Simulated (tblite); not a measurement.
Compound: C8H13FO.
Atom-mapped SMILES: `[CH3:1][O:2][C@@:3]1([F:4])[CH2:5][CH:6]=[CH:7][CH2:8][CH2:9][CH2:10]1` (hydrogens: H11, H12, H13 on C1; H14, H15 on C5; H16 on C6; H17 on C7; H18, H19 on C8; H20, H21 on C9; H22, H23 on C10)

Computed geometry: GFN2-xTB, gas phase.

Some entries are withheld. Bonds in one row agree within 0.01 Å.

```tsv
coordinate	value
C1–O2	1.416 Å
O2–C3	1.377 Å
C3–F4	1.415 Å
C3–C5	?
C5–C6	1.498 Å
C6=C7	1.324 Å
C7–C8	1.499 Å
C8–C9	?
C9–C10	?
C3–C10	1.529 Å
C1–H11, C1–H12, C1–H13	1.092 Å
C5–H14	1.093 Å
C5–H15	1.091 Å
C6–H16	1.081 Å
C7–H17	1.081 Å
C8–H18	1.091 Å
C8–H19	1.095 Å
C9–H20	1.092 Å
C9–H21	1.091 Å
C10–H22	1.092 Å
C10–H23	1.092 Å
C1–O2–C3	116.9°
O2–C3–F4	107.8°
O2–C3–C5	115.7°
O2–C3–C10	?
F4–C3–C5	105.1°
F4–C3–C10	105.9°
C5–C3–C10	113.9°
C3–C5–C6	112.7°
C5–C6–C7	123.8°
C6–C7–C8	124.1°
C7–C8–C9	?
C8–C9–C10	113.6°
C3–C10–C9	?
```

Fill in the missing values.

- C3–C5 = 1.539 Å, drawn single (sp3 C–F carbon to allylic carbon); 0.02 Å above the sum of covalent radii, 1.52 Å.
- C8–C9 = 1.533 Å, drawn single (allylic carbon to ring CH2 carbon); 0.01 Å above the sum of covalent radii, 1.52 Å.
- C9–C10 = 1.525 Å, drawn single (both ends ring CH2 carbon); 0.01 Å above the sum of covalent radii, 1.52 Å.
- O2–C3–C10 = 107.8°, at the sp3 C–F carbon; the outer atoms are 2.350 Å apart.
- C7–C8–C9 = 112.6°, at the allylic carbon, inside a 7-membered ring; the outer atoms are 2.523 Å apart.
- C3–C10–C9 = 113.9°, at the ring CH2 carbon, inside a 7-membered ring; the outer atoms are 2.560 Å apart.

Radii are Cordero's, carbon taken as 0.76, 0.73 or 0.69 Å for four, three, and two or fewer neighbours.

Its GFN2-xTB frequencies are all real (lowest 89 cm⁻¹). One conformer, not necessarily the lowest (C1–O2–C3–F4 -64°, O2–C3–C5–C6 48°, C3–C5–C6–C7 62°, C6–C7–C8–C9 -62°, C7–C8–C9–C10 79°). 3 starts were optimised and ended at 0.00, 1.91 and 2.14 kcal/mol (GFN2-xTB); the lowest of these is shown.

Wall times with 23 atoms in the input: GFN2-xTB geometry optimisation, 2 s; GFN2-xTB harmonic vibrations run, 3.3 s. They ran on one thread of Intel Xeon at 2.5 GHz. Each time covers all that its run computed. The hosts were shared with other jobs, which can slow a run.
